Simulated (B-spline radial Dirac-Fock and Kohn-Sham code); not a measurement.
**Form factor and incoherent scattering function of U²¹⁺**

System: uranium as U²¹⁺, configuration 1s2 2s2 2p6 3s2 3p6 3d10 4s2 4p6 4d10 4f14 5s2 5p6 5d3.

Input of the calculation (task.json; shells as n, l, electrons):

```json
{"items": [{
  "Z": 92,
  "q": 21,
  "cfg": [[1, 0, 2], [2, 0, 2], [2, 1, 6], [3, 0, 2], [3, 1, 6], [3, 2, 10], [4, 0, 2], [4, 1, 6], [4, 2, 10], [4, 3, 14], [5, 0, 2], [5, 1, 6], [5, 2, 3]],
  "A": 238,
  "rrms": 5.8571,
  "do": ["scatter"],
  "s": [0.0, 0.09, 0.11, 0.13, 0.16, 0.2, 0.24, 0.29, 0.36, 0.44, 0.53, 0.65, 0.79, 0.96, 1.17, 1.43, 1.74, 2.12, 2.58, 3.14, 3.83, 4.67, 5.68],
  "pz": [0, 0.1, 0.2, 0.3, 0.4, 0.5, 0.6, 0.8, 1.0, 1.2, 1.4, 1.6, 1.8, 2.0, 2.5, 3.0, 4.0, 5.0, 7.0, 10.0, 15.0, 20.0, 30.0, 40.0, 60.0, 100.0],
  "hv_scatter": [1000, 5000, 8047.8, 10000, 17479.3, 30000, 100000, 1000000]
}]}
```

Launch: `python xray_run.py task.json out`

The computed values come from a B-spline atomic structure program: relativistic Hartree-Fock (Dirac-Fock) wave functions, averaged over the configuration. f₀ is the Fourier transform of the spherical electron density, S the Waller-Hartree incoherent function, and s = sin θ/λ. The electron scattering factor follows from the Mott-Bethe formula f_e = 0.023934 Å⁻¹·(Z − f₀)/s².

```
s (Å⁻¹)      f₀       S  f_e (Å)
      0  71.000   0.000        –
   0.09  70.337   0.561   64.011
   0.11  70.014   0.830   43.489
   0.13  69.630   1.146   31.680
   0.16  68.947   1.702   21.553
    0.2  67.846   2.576   14.453
   0.24  66.550   3.572   10.575
   0.29  64.696   4.943    7.770
   0.36  61.764   6.998    5.584
   0.44  58.112   9.412    4.189
   0.53  53.870  12.095    3.249
   0.65  48.385  15.542    2.471
   0.79  42.629  19.326    1.893
   0.96  36.771  23.470    1.434
   1.17  30.998  27.791    1.067
   1.43  25.443  32.222    0.779
   1.74  20.551  36.804    0.565
   2.12  16.669  41.767    0.401
   2.58  13.975  46.883    0.281
   3.14  11.755  51.644    0.195
   3.83   9.325  55.671    0.135
   4.67   7.004  59.016    0.093
   5.68   5.435  61.849    0.064
```

f₀ starts at the number of electrons, 71, and has fallen to half at s ≈ 1.01 Å⁻¹. The sum of ⟨r²⟩ over the electrons is 11.22 bohr². For an ion f_e diverges as s goes to zero, because of the net charge.
